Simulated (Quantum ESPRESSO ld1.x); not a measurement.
Results of a calculation; reference values are marked as such.
All-electron atom: Ra IV in [Hg] 6p5 (the NIST ground configuration). Code: ld1.x of Quantum ESPRESSO 7.5. Model: scalar-relativistic Kohn-Sham, LDA (Slater exchange, VWN5 correlation), spin-polarised, spherical densities, point nucleus; open shells are filled with parallel spins first.

Normalised radial functions P(r) = r R(r), r in bohr:

```
   r/bohr * 5d up, o 6s down (the largest magnitude, 1.13, reaches the edge; | marks zero, & curves that meet)
 0.002893                             * o
  0.00389                             *  o
  0.00523                             *  o
 0.007032                             *  o
 0.009454                             * o
  0.01271                             *o
  0.01709                             o*
  0.02298                           o |*
  0.03089                         o   |  *
  0.04153                         o   |    *
  0.05584                           o |      *
  0.07507                             | o       *
   0.1009                             |    o    *
   0.1357                             |    o*
   0.1824                          * o|
   0.2453                *    o       |
   0.3271               *       o     |
   0.4398                          *  |    o
   0.5914                             |            o *
   0.7951                             |   o                      *
    1.069                o            |                        *
    1.437      o                      |              *
    1.932           o                 |     *
    2.598                    o        |*
    3.493                           o *
    4.696                             &
    6.313                             &
```

5d up: eigenvalue -93.825 eV, 2 radial nodes at r = 0.166, 0.461 bohr, <r> = 0.994 bohr, 90 % of the charge inside 1.46 bohr. 6s down: eigenvalue -58.427 eV, 5 radial nodes at r = 0.0166, 0.0678, 0.174, 0.387, 0.856 bohr, <r> = 1.64 bohr, 90 % of the charge inside 2.33 bohr.

Run time: the run behind this needed 0.9 s (wall time) on one thread of Intel Xeon at 2.6 GHz. The host was shared with other jobs, which can slow a run.
